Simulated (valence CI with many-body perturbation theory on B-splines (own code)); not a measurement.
## Forbidden lines of Cn LXIV

Computed by relativistic CI+MBPT: three valence electrons over a frozen Dirac-Fock core [Kr] 4d10, radial functions for each j: 8 s, 8 p, 9 d, 9 f, 6 g, 3 h, 2 i, with the one-electron correlation potential Σ1, the two-electron term Σ2, the three-electron term Σ3, Breit, model QED; selected CI, second order for the rest, scaled by the run's own slope (own B-spline code, finite nucleus).

The last digits are not significant, and no measured levels were compared; by estimate large intervals hold to a few tenths of a per cent, small ones and those within an open d or f shell to about a per cent. Core correlation moves these levels by up to 12000 cm⁻¹, and in measured spectra 5 to 20 % of such shifts remained as error; rates that hang on mixing are uncertain with them. Only levels of the ground parity were solved; by the run's estimate the other parity begins above the list, which can be wrong where configurations are misplaced. The start configuration was taken from a lighter ion of the sequence.

Lines 51 to 100 of 120 in falling wavelength, among levels below 1364400 cm⁻¹, chosen from the decays that carry over 1 % of a level's rate. Wavelengths and rates use the calculated energies. Electric multipoles are in the length gauge, E1 and E2 with the static RPA response of the core. Weak lines are less certain than strong ones. Lines between different terms over intervals too small for the method are left out, as are lines whose strength nearly cancels. The highest levels of a list are the least certain. Branching is blank where the lifetime is uncertain.

Levels are named by their leading jj configuration (3d3/2^4 stands for four electrons in 3d with j = 3/2), which in mixed levels can hold well under half, so a name can repeat and another be missing. Letters in brackets count levels of one name in rising energy.

```csv
λ vac (Å),Upper,Lower,Type,A (s⁻¹),Branch %
283.3,(4f5/2 4f7/2^2) J=13/2 [b],(4f5/2^2 4f7/2) J=11/2 [b],M1,1.98e+05,43.0
282.1,(4f5/2 4f7/2^2) J=7/2 [a],(4f5/2^2 4f7/2) J=7/2 [a],M1,2.99e+05,22.9
281.7,(4f5/2 4f7/2^2) J=15/2,(4f5/2^2 4f7/2) J=13/2,M1,4.14e+05,52.5
280.8,(4f5/2 4f7/2^2) J=11/2 [a],(4f5/2^2 4f7/2) J=13/2,M1,5.39e+04,6.7
279.5,(4f5/2 4f7/2^2) J=7/2 [a],(4f5/2^2 4f7/2) J=5/2 [a],M1,8.76e+05,67.1
274.8,(4f7/2^3) J=11/2,(4f5/2 4f7/2^2) J=9/2 [b],M1,6.01e+05,34.0
273.3,(4f5/2 4f7/2^2) J=7/2 [b],(4f5/2^2 4f7/2) J=9/2 [b],M1,1.30e+04,1.3
272.9,(4f5/2 4f7/2^2) J=3/2 [a],(4f5/2^2 4f7/2) J=3/2 [a],M1,1.06e+06,80.4
270.5,(4f5/2 4f7/2^2) J=3/2 [a],(4f5/2^2 4f7/2) J=5/2 [a],M1,1.52e+05,11.5
268.8,(4f5/2 4f7/2^2) J=13/2 [a],(4f5/2^2 4f7/2) J=11/2 [a],M1,1.56e+06,90.7
268.1,(4f7/2^3) J=9/2,(4f5/2 4f7/2^2) J=7/2 [a],M1,7.35e+05,41.8
267.2,(4f5/2 4f7/2^2) J=3/2 [b],(4f5/2^2 4f7/2) J=3/2 [b],M1,3.30e+05,22.7
266.7,(4f5/2 4f7/2^2) J=3/2 [b],(4f5/2^2 4f7/2) J=1/2,M1,6.92e+05,47.5
266.3,(4f5/2 4f7/2^2) J=3/2 [b],(4f5/2^2 4f7/2) J=5/2 [b],M1,2.03e+05,13.9
266.0,(4f5/2 4f7/2^2) J=9/2 [a],(4f5/2^2 4f7/2) J=9/2 [a],M1,9.40e+05,66.7
265.7,(4f7/2^3) J=9/2,(4f5/2 4f7/2^2) J=11/2 [a],M1,2.04e+05,11.6
261.5,(4f5/2^2 4f7/2) J=9/2 [a],(4f5/2^3) J=9/2,M1,6.41e+05,99.9
259.3,(4f5/2 4f7/2^2) J=13/2 [b],(4f5/2^2 4f7/2) J=15/2,M1,6.28e+04,13.6
257.9,(4f5/2 4f7/2^2) J=5/2 [b],(4f5/2^2 4f7/2) J=3/2 [b],M1,3.16e+05,18.4
257.8,(4f5/2 4f7/2^2) J=11/2 [a],(4f5/2^2 4f7/2) J=9/2 [a],M1,5.18e+05,64.1
257.5,(4f7/2^3) J=9/2,(4f5/2 4f7/2^2) J=9/2 [a],M1,7.16e+05,40.7
257.0,(4f5/2 4f7/2^2) J=5/2 [b],(4f5/2^2 4f7/2) J=5/2 [b],M1,6.92e+05,40.2
255.6,(4f5/2 4f7/2^2) J=7/2 [a],(4f5/2^2 4f7/2) J=9/2 [a],M1,2.52e+04,1.9
255.4,(4f5/2 4f7/2^2) J=5/2 [a],(4f5/2^2 4f7/2) J=7/2 [a],M1,2.31e+05,28.1
255.4,(4f5/2 4f7/2^2) J=5/2 [a],(4f5/2^2 4f7/2) J=3/2 [a],M1,2.76e+05,33.6
255.4,(4f5/2 4f7/2^2) J=9/2 [b],(4f5/2^2 4f7/2) J=7/2 [a],M1,1.07e+05,8.4
254.4,(4f7/2^3) J=15/2,(4f5/2 4f7/2^2) J=13/2 [a],M1,1.21e+06,71.1
253.4,(4f5/2 4f7/2^2) J=17/2,(4f5/2^2 4f7/2) J=15/2,M1,4.18e+05,99.5
253.3,(4f5/2 4f7/2^2) J=5/2 [a],(4f5/2^2 4f7/2) J=5/2 [a],M1,9.82e+04,12.0
251.5,(4f5/2^2 4f7/2) J=5/2 [b],(4f5/2^3) J=3/2,M1,2.73e+05,38.4
251.1,(4f5/2^2 4f7/2) J=1/2,(4f5/2^3) J=3/2,M1,4.90e+05,99.6
250.7,(4f5/2 4f7/2^2) J=9/2 [c],(4f5/2^2 4f7/2) J=9/2 [b],M1,1.89e+05,
250.7,(4f5/2^2 4f7/2) J=3/2 [b],(4f5/2^3) J=3/2,M1,7.09e+03,2.8
249.7,(4f5/2 4f7/2^2) J=5/2 [c],(4f5/2^2 4f7/2) J=7/2 [c],M1,5.63e+05,65.1
247.3,(4f7/2^3) J=11/2,(4f5/2 4f7/2^2) J=11/2 [a],M1,2.87e+05,16.2
247.1,(4f5/2 4f7/2^2) J=7/2 [b],(4f5/2^2 4f7/2) J=5/2 [b],M1,6.88e+05,70.6
244.1,(4f5/2 4f7/2^2) J=5/2 [b],(4f5/2^2 4f7/2) J=7/2 [b],M1,2.85e+05,16.6
242.6,(4f5/2 4f7/2^2) J=1/2,(4f5/2^2 4f7/2) J=3/2 [a],M1,5.28e+04,6.4
241.4,(4f5/2^2 4f7/2) J=13/2,(4f5/2^3) J=9/2,E2,7.13e+01,1.7
240.1,(4f7/2^3) J=11/2,(4f5/2 4f7/2^2) J=9/2 [a],M1,3.33e+05,18.8
240.1,(4f5/2 4f7/2^2) J=9/2 [a],(4f5/2^2 4f7/2) J=11/2 [a],M1,1.41e+05,10.0
238.9,(4f5/2 4f7/2^2) J=11/2 [b],(4f5/2^2 4f7/2) J=13/2,M1,6.68e+04,9.6
238.5,(4f5/2^2 4f7/2) J=7/2 [a],(4f5/2^3) J=9/2,M1,1.57e+05,87.5
236.9,(4f5/2 4f7/2^2) J=13/2 [b],(4f5/2^2 4f7/2) J=13/2,M1,1.92e+05,41.7
235.2,(4f5/2 4f7/2^2) J=7/2 [b],(4f5/2^2 4f7/2) J=7/2 [b],M1,9.21e+04,9.4
233.3,(4f5/2 4f7/2^2) J=11/2 [a],(4f5/2^2 4f7/2) J=11/2 [a],M1,1.80e+05,22.3
232.3,(4f5/2 4f7/2^2) J=7/2 [c],(4f5/2^2 4f7/2) J=9/2 [b],M1,3.71e+05,64.0
230.2,(4f5/2 4f7/2^2) J=9/2 [c],(4f5/2^2 4f7/2) J=11/2 [b],M1,2.38e+05,
227.5,(4f5/2 4f7/2^2) J=3/2 [b],(4f5/2^2 4f7/2) J=5/2 [a],M1,2.27e+05,15.6
222.3,(4f5/2 4f7/2^2) J=5/2 [b],(4f5/2^2 4f7/2) J=7/2 [a],M1,1.86e+05,10.8
```

Cost: the run behind this took 84 s of wall time on one thread of Intel Xeon at 2.3 GHz. The host was shared, so the time is rough.
